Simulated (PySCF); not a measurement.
**Calculated NMR parameters of C#C[Si@@H]1CC[C@H]1F**

| Property | Result |
| --- | --- |
| Formula | C5H7FSi |
| SMILES | C#C[Si@@H]1CC[C@H]1F |
| InChI | InChI=1S/C5H7FSi/c1-2-7-4-3-5(7)6/h1,5,7H,3-4H2/t5-,7+/m0/s1 |
| Point group of the computed structure | C1 |
| Degrees of unsaturation | 3 |
| Carbon signals | 5 |
| Proton signals | 7 |

Atom-mapped SMILES (the numbers label the heavy atoms): `[CH:1]#[C:2][Si@@H:3]1[CH2:4][CH2:5][C@H:6]1[F:7]`. Hydrogens are named by the atom that carries them. Ha(C4), Ha(C5) are cis to C2 on the ring; Hb(C4), Hb(C5) are trans to C2 on the ring.

- σ from GIAO-PBE0/pcSseg-1
- geometry: GFN2-xTB
- code: PySCF
- single conformer, in vacuum, no relativistic terms

Shifts are taken against calculated references (same method and geometry level): ¹H, ¹³C, ²⁹Si against TMS; ¹⁹F against CFCl3.

| carbon | δC, type | δH (multiplicity) | HMBC from (2–3 bonds) | span of the C tensor (ppm) |
| --- | --- | --- | --- | --- |
| C1 | 107.8, CH | 2.26 (d) | H(Si3) | 239 |
| C2 | 87.3, C | – | H(C6), H(Si3), H(C1), Hb(C4), Ha(C4) | 288 |
| C4 | 7.8, CH2 | Ha(C4) 1.28 (m); Hb(C4) 1.47 (m) | H(C6), H(Si3), Ha(C5), Hb(C5) | 29 |
| C5 | 33.1, CH2 | Hb(C5) 2.52 (m); Ha(C5) 2.92 (m) | H(C6), H(Si3), Hb(C4), Ha(C4) | 47 |
| C6 | 96.0, CH | 5.48 (m) | H(Si3), Ha(C5), Hb(C5), Hb(C4), Ha(C4) | 96 |

Other nuclei:
```csv
atoms,nucleus,environment,δ (ppm),σ (ppm)
H(Si3),¹H,"hydrogen on a silicon bonded to 3 C, in a 4-membered ring",5.17,26.55
F7,¹⁹F,fluorine on an sp3 carbon,-218.6,389.5
Si3,²⁹Si,"silicon bonded to 3 C, H, in a 4-membered ring",-30.1,379.3
```

- Carbon types of the structure: 1 × C, 2 × CH, 2 × CH2, leaving 1 H on heteroatoms.
- δC 107.8: terminal alkyne carbon.
- δC 96.0: sp3 CH bonded to F and Si; deshielded by the electronegative neighbour.
- δC 87.3: alkyne carbon; sp carbons lie upfield of alkene carbons because the cylindrical π system leaves one tensor component strongly shielded.
- δC 33.1: sp3 CH2 in a ring; saturated and bonded to C and H only.
- δC 7.8: sp3 CH2 bonded to Si; an electropositive neighbour leaves it electron-rich and shielded.

Splittings by ¹⁹F in the carbon and heteronuclear signals aren't shown, as no couplings were computed. Shifts are as computed. Against solution values, carbons near 30 ppm lie about +3 ppm off and those near 130 ppm about +5 ppm. Of 1211 compounds with measured shifts, 218 miss one by over three times the rms of a fit or turn the order of signals round; such compounds aren't used in these exercises. Unscaled 19F shifts against computed CFCl3 carry errors that often reach 10 to 50 ppm. No couplings were computed; multiplicities are counted from neighbouring protons, with m where these are inequivalent, close in shift, in a saturated or five-membered ring or joined by F or P, and br s for small geminal =CH2 splittings.

Time and hardware: the PBE0/pcSseg-1 NMR shielding run behind this (14 atoms in its input) took 27 s on one thread of Arm Neoverse V1, with a peak memory of 0.73 GiB. The host was shared with other jobs, which can slow a run.
